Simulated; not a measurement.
Ideal-gas functions of FGeH4In, SMILES `[F][GeH2][InH2]` at 298.15 K and 1 bar, from a frequency run at PBE0-D4/def2-TZVP.

Molar mass 210.46 g/mol, point group Cs (symmetry number 1), electronic degeneracy 1, moments of inertia 47.056, 414.634, 455.394 u Å². Harmonic wavenumbers (cm⁻¹, unscaled): 70, 112, 207, 317, 330, 506, 587, 668, 671, 764, 861, 1806, 1828, 2108, 2119.

Use S(trans) = R[1.5 ln M + 2.5 ln T − 1.1517]; rotational temperatures θ = 24.2544 K / I; S(rot) = R[ln(√π/σ · √(T³/θAθBθC)) + 1.5]; for each mode x = 1.438777 ν̃/T, S = R[x/(eˣ − 1) − ln(1 − e⁻ˣ)] and H = RT x/(eˣ − 1); 1 cm⁻¹ = 0.0119627 kJ/mol; R = 8.31446 J/(mol·K).

**Question.** By hand: the entropy, in J/(mol·K).

**Answer.** Translation 175.6. Rotation: θ = 0.5154, 0.0585, 0.0533 K, giving 115.0. Vibration, mode by mode: 17.38, 13.53, 8.66, 5.55, 5.27, 2.69, 1.98, 1.45, 1.43, 1.00, 0.68, 0.01, 0.01, 0.00, 0.00, in all 59.7. Electronic 0.0. Sum 350.3 J/(mol·K).

**Question.** By hand: H − E and G − E in kJ/mol, counted from the electronic energy.

**Answer.** Zero-point energy ½ × 12954 × 0.0119627 = 77.5; thermal vibration 9.5; translation, rotation and pV give 4 RT = 9.9. H − E = 96.9 kJ/mol, and G − E = 96.9 − 298.15 × 350.3/1000 = -7.5 kJ/mol.

Vibration gives 17 % of the entropy, 30.9 J/(mol·K) of it from the modes under 150 cm⁻¹: soft modes count most, and the harmonic formula is weakest for them.

Wall-clock times of runs on this molecule (7 atoms): PBE0-D4/def2-TZVP relaxation, 90 s; PBE0-D4/def2-TZVP vibrational analysis, 2.5 min. They ran on 2 threads of Arm Neoverse V1. The hosts were shared with other jobs. The program was a development build.
